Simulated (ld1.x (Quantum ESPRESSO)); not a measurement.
## Scattering properties, PAW potential for uranium (U)

* Element: U
* Generator: ld1.x (Quantum ESPRESSO) 7.5
* Type: PAW
* Functional: BLYP
* Relativity: scalar-relativistic
* Frozen core: [Xe] 4f14 5d10
* Valence charge: 14
* Reference configuration: 5f3 6s2 6p6 6d0 7s0 7p0 (charge +3)
* Partial waves: 6s (bound): rcut 1.85, rcutus 2.15 bohr; 7s (bound, empty): rcut 1.85, rcutus 2.15 bohr; 6p (bound): rcut 2.70, rcutus 3.15 bohr; 7p (bound, empty): rcut 2.70, rcutus 3.15 bohr; 6d (bound, empty): rcut 2.05, rcutus 2.85 bohr; 6d channel at 0.3 Ry: rcut 2.05, rcutus 2.85 bohr; 5f (bound): rcut 1.65, rcutus 1.95 bohr; 5f channel at -0.6 Ry: rcut 1.65, rcutus 1.95 bohr
* Local potential: all-electron potential smoothed inside 2.05 bohr (lloc = -2)
* Core correction: Bessel-smoothed model core inside 1.60 bohr
* Augmentation charge: BESSEL, radius 1.35 bohr

The phase is arctan(r·u′/u) with u = r·R(r), unwrapped; energies in Ry, scanned from -7 to 5 Ry. A pole is an energy at which the radial function vanishes at the test radius. The pseudo phase is shifted by a multiple of π to meet the all-electron one at the reference energy, and phase errors are pseudo minus all-electron; the curves can meet again beyond the range given. Levels narrower than the energy grid can be missing from the lists of poles.

```
channel  radius (bohr)  reference energy (Ry)  poles, all-electron       poles, pseudo  unbroken range about the reference energy with phases within 0.05 rad  phase error 1 Ry above the reference energy (rad)
      s           3.39                  -1.62         -5.15, -0.15  -5.15, -0.17, 3.64                                                              below 1.4                                             -0.001
      p           3.39                  -1.19          -3.24, 1.27         -3.24, 1.59                                                              below 2.3                                             +0.015
      d           3.39                  -1.64          -1.13, 3.45         -1.13, 3.63                                                        the whole range                                             +0.000
      f           3.39                  -1.88          -1.82, 1.43         -1.82, 1.43                                                              below 3.5                                             +0.000
```

Phases in the d channel:

```csv
E (Ry),all-electron,pseudo
-7.00,1.443,1.443
-6.74,1.440,1.440
-6.48,1.437,1.437
-6.22,1.433,1.433
-5.96,1.428,1.429
-5.70,1.424,1.424
-5.44,1.419,1.419
-5.18,1.413,1.413
-4.92,1.406,1.407
-4.66,1.399,1.399
-4.40,1.391,1.391
-4.14,1.381,1.381
-3.88,1.369,1.369
-3.62,1.354,1.354
-3.36,1.335,1.336
-3.10,1.311,1.311
-2.84,1.276,1.276
-2.58,1.220,1.220
-2.32,1.116,1.117
-2.06,0.841,0.842
-1.80,-0.303,-0.303
-1.54,-1.266,-1.266
-1.28,-1.504,-1.504
-1.02,-1.609,-1.609
-0.76,-1.677,-1.677
-0.50,-1.736,-1.736
-0.24,-1.800,-1.800
0.02,-1.882,-1.882
0.28,-2.010,-2.010
0.54,-2.263,-2.263
0.80,-2.870,-2.866
1.06,-3.757,-3.749
1.32,-4.207,-4.200
1.58,-4.400,-4.394
1.84,-4.501,-4.495
2.10,-4.564,-4.558
2.36,-4.608,-4.602
2.62,-4.641,-4.634
2.88,-4.667,-4.659
3.14,-4.689,-4.680
3.40,-4.709,-4.698
3.66,-4.727,-4.714
3.92,-4.744,-4.729
4.18,-4.761,-4.742
4.44,-4.779,-4.756
4.70,-4.799,-4.770
4.96,-4.822,-4.784
```

Timing: the calculation behind this needed 11 s (wall time) on one thread (processor not recorded).
